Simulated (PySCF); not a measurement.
## Dipole response of At⁺ (astatine, charge +1)

[Xe] 4f14 5d10 6s2 6p4, high-spin 3P determinant. Computed with PySCF 2.14 in aug-cc-pVQZ-PP with one added diffuse shell each of s, p, d, f, g type with ECP60MDF (8s8p6d4f3g, 117 functions), with scalar relativity through the core potential. Coupled (time-dependent) response in atomic units; α is the mean over directions.

```csv
method,mean α (bohr³),"α xx, yy, zz",C₆ (like pair),S(−4)
PBE0,24.07,"23.08, 26.05, 23.08",238.2,103.8
```

S(−4) is the Cauchy moment in α(ω) = α(0) + S(−4) ω² + …

Spin-orbit coupling is absent.

α(iu) at PBE0:

```
u (hartree)  α(iu) (bohr³)
          0          24.07
     0.0500          23.81
      0.100          23.08
      0.200          20.65
      0.300          17.72
      0.500          12.59
      0.750          8.470
       1.00          6.080
       1.50          3.663
       2.00          2.514
       3.00          1.434
       5.00         0.6510
```

A single London oscillator, α(iu) = α/(1 + u²/ω²), gives C₆ = (3/4) ω α². Matching the computed C₆ needs ω = 4 × 238.2 / (3 × 24.07²) = 0.548 hartree.

For an ion, C₆ is the dispersion term alone; charge-induced terms of lower order in 1/R come first.

The components differ because the open shell of this determinant is not spherical; for a pure term their mean is the scalar polarisability.

Energies and moments cover only the electrons outside the core potential. Spin-orbit coupling is strong in this species (close to jj coupling), so the high-spin LS determinant is a model state, not a physical level.
